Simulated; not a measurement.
Coulomb parameter of the 5f shell of the curium ion Cm2+ in the model configuration [Rn] 5f6.5 6d1.5, as a second difference U = [E(n + 0.25) + E(n - 0.25) - 2 E(n)] / (0.25)^2 with all orbitals relaxed. "Bare": the charge of the atom changes with n. "Screened": the 6d shell takes up the change at fixed total charge, which measures U(5f,5f) + U(6d,6d) - 2 U(5f,6d). Method: scalar-relativistic Kohn-Sham, BLYP, spin-unpolarised, spherical densities, point nucleus; computed with a radial shooting solver on a logarithmic mesh with Libxc functionals. Estimate both.

Answer. U(bare) = 13.528 eV, U(screened by 6d) = 2.751 eV, against the Slater integral F0(5f,5f) = 20.784 eV with frozen orbitals.

Cost: 5 timed runs behind this needed 0.27 to 0.37 s of wall time each (median 0.32 s), on one thread (processor not recorded).
